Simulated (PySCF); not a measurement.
NICS in isomers of C4H5N3Si.

NICS = −σ at a ghost point: NICS(0) at the centroid of the ring atoms, NICS(1) 1 Å to either side along the normal of their mean plane, zz for the tensor component along that normal. Level: GIAO PBE0/pcSseg-1 (PySCF, non-relativistic, gas phase) on the GFN2-xTB geometries, one conformer each. Atom numbers follow the mapped SMILES.

Problem. Order these rings by mean NICS(1)zz, lowest (most negative) first (ppm).
A. ring C3–N4–N5–N6–C7 in `[CH:1]#[C:2][c:3]1[n:4][nH:5][n:6][c:7]1[SiH3:8]`
B. ring Si3–C4–C5–N8 in `[CH2:1]=[N:2][Si@@H:3]1[CH2:4][C:5]([C:6]#[N:7])=[N:8]1`
C. ring C3–C4–C5–N6–N8 in `[N:1]#[C:2][c:3]1[cH:4][cH:5][n:6]([SiH3:7])[n:8]1`

Solution. A (-33.5), C (-31.0), B (2.1).

```json
{"SMILES": "C#Cc1n[nH]nc1[SiH3]", "ring": "5-membered ring with 3 N; formal bonds all aromatic", "NICS(0)": "-13.9", "NICS(1)": "-13.4", "NICS(1)zz": "-33.5", "HOMA": "0.93", "rms pucker (Å)": "0.00", "ring atoms with four or more neighbours": "0"}
{"SMILES": "N#Cc1ccn([SiH3])n1", "ring": "5-membered ring with 2 N; formal bonds all aromatic", "NICS(0)": "-13.6", "NICS(1)": "-12.3", "NICS(1)zz": "-31.0", "HOMA": "0.91", "rms pucker (Å)": "0.00", "ring atoms with four or more neighbours": "0"}
{"SMILES": "C=N[Si@@H]1CC(C#N)=N1", "ring": "4-membered ring with N and Si; formal bonds 1 double, 3 single", "NICS(0)": "5.1", "NICS(1)": "-3.1", "NICS(1)zz": "2.1", "HOMA": "–", "rms pucker (Å)": "0.01", "ring atoms with four or more neighbours": "2"}
```

NICS(0) gives the same order. The isotropic NICS(1) gives the same order. HOMA uses Krygowski's 1993 parameters; it is left out where a ring has a four-coordinate atom, a triple bond, no multiple bond or a kind of bond without parameters. NICS(1) and NICS(1)zz are means over the two faces.

Timing: 3 timed runs behind this (PBE0/pcSseg-1 NMR shielding; inputs of 13 atoms) took 17 to 83 s of wall time each, on one thread of Arm Neoverse N1 or Arm Neoverse V2 (where recorded). Some machines were shared with other jobs.
